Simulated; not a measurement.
A set of 12 reactions (group exchange), with CCSD(T)/CBS values in kJ/mol:

```
                                                                              reaction      ΔE
                    `[OH][AlH][SiH2][SeH]` + `C=C` → `C=[CH][AlH][OH]` + `[SiH3][SeH]`     1.9
        `B[SiH2][SiH2][SiH3]` + `[BH2][Zn][F]` → `[F][Zn][BH][SiH3]` + `B[SiH2][SiH3]`    16.9
                   `NC(N)([SiH3])S` + `O=CO[SiH2]F` → `O=C([SiH3])O[SiH2]F` + `NC(N)S`    -9.7
                      `[CH3][GeH2][CH]=[Se]` + CH₃NH₂ → `[CH3][GeH2][CH2]N` + `C=[Se]`    20.3
        `C[SiH2]S[SiH2][GaH2]` + `FC[SiH3]` → `F[CH]([SiH3])[GaH2]` + `C[SiH2]S[SiH3]`    34.3
`[NH]=[V]([NH2])([NH2])[OH]` + `CN=C(F)F` → `[NH]=[V]([NH2])([NH2])[F]` + `C/N=C(/O)F`   -72.2
                                                 `O=CCBCl` + `C=C` → `C=CCC=O` + `BCl`    43.8
                                            `OCBO[SiH3]` + CH₃OH → `BCO` + `OCO[SiH3]`   193.4
              `CO[SiH](F)[SeH]` + `N[SiH2][SiH3]` → `N[SiH2][SiH2][SeH]` + `CO[SiH2]F`    -2.7
                                                   `C#CB(O)F` + `CC` → `OBF` + `C#CCC`    58.0
                          `[SH][In]([SH])[SH]` + CH₃NH₂ → `[CH3][In]([SH])[SH]` + `NS`   120.4
                     `[BH2][GeH2][O][SiH2]F` + `ClBr` → `BBr` + `F[SiH2][O][GeH2][Cl]`  -315.3
```

Gas-phase electronic energies from the program, PBE0-D4/def2-TZVP geometries. CCSD(T)/CBS adds triple-zeta CCSD(T) − MP2 to the extrapolated MP2 energy (def2 sets, frozen cores). This one scheme is used for every species. Functionals use def2-TZVPP. B3LYP here is the variant with VWN-RPA as its local correlation; programs differ in this. def2 core potentials past Kr. For Br, Ga, Ge, In, Se, V outer-core shells are correlated without core-valence functions, which leaves a few kJ/mol of doubt a bond. Scalar relativity is left out up to krypton. One conformer a species, not always the lowest. Close contacts that the SMILES don't draw, and that count in the energies: O···B 1.68 Å in `BCO`.

(1) Give the mean, mean absolute and largest difference (level minus CCSD(T)/CBS, kJ/mol) for: PBE-D4, PBE0-D4, ωB97X-V, B2PLYP, PBE, r2SCAN, PBE0, B3LYP, HF/def2-TZVPP, MP2/def2-TZVPP, CCSD(T)/def2-TZVPP, SCS-MP2/def2-QZVPP, HF/CBS(def2), MP2/CBS(def2). (An estimate is asked.)

The largest T1 diagnostic in the set is 0.031, for `[NH]=[V]([NH2])([NH2])[F]` (customary mark 0.02).

CCSD(T)/CBS is a level of theory with its own doubt, and the functionals carry their triple-zeta basis error, so these figures describe this set and don't rank the functionals.

Answers

(1) The calculation gave: 
```
             level  mean  mean absolute  largest
            PBE-D4   1.4            6.3    -17.8
           PBE0-D4   1.0            3.9      9.3
           ωB97X-V  -2.1            2.5     -7.9
            B2PLYP  -1.7            2.2     -5.4
               PBE   0.1            6.1    -17.5
            r2SCAN  -0.5            3.7    -10.5
              PBE0  -0.1            3.5     -9.0
             B3LYP  -1.0            4.1     11.5
     HF/def2-TZVPP  -2.5            9.5     27.2
    MP2/def2-TZVPP  -2.9            4.6    -25.0
CCSD(T)/def2-TZVPP  -1.4            1.6     -6.5
SCS-MP2/def2-QZVPP  -2.4            3.2     -9.6
      HF/CBS(def2)  -2.3            9.5     29.3
     MP2/CBS(def2)  -1.6            3.8    -18.5
```

Wall times of runs on species here (2 to 14 atoms): PBE-D4/def2-TZVPP single point (46 runs), 0.55 to 13 s each on 2 to 4 threads, plus one NVIDIA H100 GPU for one of the runs; PBE0-D4/def2-TZVPP single point (46 runs), 0.5 to 12 s each on 2 to 4 threads, plus one NVIDIA H100 GPU for one of the runs; MP2/def2-QZVPP single point (34 runs), 4.9 s to 2.3 min each on 2 to 4 threads, plus one NVIDIA H100 GPU for one of the runs; PBE0-D4/def2-TZVP relaxation (46 runs), 2.4 s to 5 min each on 2 to 4 threads, plus one NVIDIA H100 GPU for one of the runs; PBE0-D4/def2-TZVP vibrational analysis (37 runs), 3.1 s to 6.6 min each on 2 to 4 threads, plus one NVIDIA H100 GPU for one of the runs; CCSD(T)/def2-TZVPP single point (44 runs), 1.1 s to 9.7 min each on 2 to 4 threads, plus one NVIDIA H100 GPU for 2 of the runs. They ran on various AMD EPYC, Arm Neoverse and Intel Xeon processors (where recorded). Some hosts and some GPUs were shared, so the times are rough. The program was a development build.
